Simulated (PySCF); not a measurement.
Ionisation energy of At²⁺ by level of theory

At²⁺ [Xe] 4f14 5d10 6s2 6p3 (4S) → At³⁺ [Xe] 4f14 5d10 6s2 6p2 (3P), as a difference of total energies. Calculation: PySCF 2.14, in aug-cc-pwCVDZ-PP with ECP60MDF; scalar relativity through the core potential. Correlated levels: valence and next inner shell: nothing frozen outside the core potential. The calculations carry no spin-orbit coupling.

```
                                method  ionisation energy (eV)
                                   UHF                  28.194
    MP2 (valence and next inner shell)                  28.679
SCS-MP2 (valence and next inner shell)                  28.516
   CCSD (valence and next inner shell)                  28.536
CCSD(T) (valence and next inner shell)                  28.543
```

Task: How much does correlation contribute at CCSD(T) (valence and next inner shell)?

Result: 28.543 − (28.194) = 0.349 eV, measured against UHF.

Spin-orbit coupling is strong in these open shells (close to jj coupling). The scalar numbers leave it out and a first-order estimate fails, so it can dominate the gap to the real levels.

Errors of the correlated levels include the incompleteness of this basis.

For comparison: 26.58 ± 0.05 eV (semi-empirical (NIST evaluation); NIST Atomic Spectra Database, ionization energies).
